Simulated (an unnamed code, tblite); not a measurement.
Cost and result up the ladder for trans-[Co(NH3)2(acac)2]+ (C10H20CoN2O4⁺) (37 atoms). Total charge 1; singlet. Geometry: r2SCAN-D4/def2-SVP.

```tsv
atom	x (Å)	y (Å)	z (Å)
Co1	-0.0006	-0.0001	0.0006
N2	1.0877	0.4384	-1.5530
H3	1.1266	1.4478	-1.7248
H4	0.7031	-0.0076	-2.3906
H5	2.0462	0.1059	-1.4155
N6	-1.0881	-0.4384	1.5548
H7	-1.1332	-1.4483	1.7222
H8	-2.0449	-0.0993	1.4218
H9	-0.6979	0.0016	2.3927
O10	1.3492	-1.1572	0.6247
C11	1.3167	-2.4352	0.5477
C12	2.4535	-3.1352	1.2319
C13	0.3240	-3.1735	-0.1230
C14	-0.6916	-2.5842	-0.8985
C15	-1.6233	-3.4376	-1.7074
O16	-0.8986	-1.3240	-0.9948
H17	2.3963	-4.2258	1.1284
H18	3.4075	-2.7754	0.8142
H19	2.4600	-2.8646	2.3003
H20	0.3999	-4.2615	-0.1163
H21	-1.4063	-4.5078	-1.6042
H22	-1.5529	-3.1490	-2.7684
H23	-2.6624	-3.2387	-1.3993
O24	-1.3505	1.1568	-0.6230
C25	-1.3164	2.4351	-0.5486
C26	-2.4548	3.1348	-1.2303
C27	-0.3217	3.1734	0.1191
C28	0.6915	2.5843	0.8979
C29	1.6250	3.4381	1.7041
O30	0.8972	1.3239	0.9962
H31	-2.3816	4.2264	-1.1524
H32	-2.4847	2.8388	-2.2911
H33	-3.4058	2.7990	-0.7866
H34	-0.3961	4.2617	0.1100
H35	1.4140	4.5088	1.5929
H36	2.6642	3.2313	1.4016
H37	1.5486	3.1574	2.7669
```

The unnamed code on 2 threads of AMD EPYC 7R13 on a shared host and a share (18 GiB) of an NVIDIA H100 80GB HBM3. Times are rough, summed over both states, and most runs start from the orbitals of an earlier one. No level here is sound enough to serve as a yardstick. The other state is a quintet at its own geometry.

The xTB rows come from tblite. Correlated methods freeze 21 core orbitals; core or outer-core shells of Co are correlated, in sets that lack core-valence functions. The rows differ in basis, and correlated rows in double-zeta sets carry the largest basis error. Single mean-field runs in def2-TZVP are fitted with def2-universal-jkfit. The name describes the singlet; other states may take another shape.

Run but left out: HF/STO-3G, HF/def2-TZVP (singlet: restricted singlet, unstable in another Hartree–Fock run and untested here); HF/def2-SVP, MP2/def2-SVP (singlet: restricted singlet, unstable towards broken spin symmetry).

Correlated methods converge slowly with the basis, most of all in double-zeta sets.

xTB has no spin-polarisation term.

| level | functions | quintet − singlet (eV) | remarks |
| --- | --- | --- | --- |
| RPA@PBE/def2-SVP | 355 | 0.83 | restricted SCF unstable in HF (singlet) |
| r2SCAN-D4/def2-TZVP | 661 | 1.08 | restricted SCF unstable in HF (singlet) |
| r2SCANh-D4/def2-TZVP | 661 | 0.86 | restricted SCF unstable in HF (singlet) |
| GFN2-xTB | 93 | 3.20 | – |
| PBE0-D4/def2-TZVP | 661 | 0.81 | restricted SCF unstable in HF (singlet) |
| ωB97M-V/def2-TZVP (with forces) | 661 | 1.19 | restricted SCF unstable in HF (singlet) |
| GFN1-xTB | 113 | 3.75 | – |
| PBE-D4/def2-TZVP (with forces) | 661 | 1.40 | restricted SCF unstable in HF (singlet) |

Question: Estimate how long each takes.

Answer: PBE-D4/def2-TZVP (with forces) 12 s; PBE0-D4/def2-TZVP 13 s; r2SCAN-D4/def2-TZVP 14 s; RPA@PBE/def2-SVP 14 s; r2SCANh-D4/def2-TZVP 17 s; ωB97M-V/def2-TZVP (with forces) 30 s. On shared hardware such times vary by a factor of up to 3.
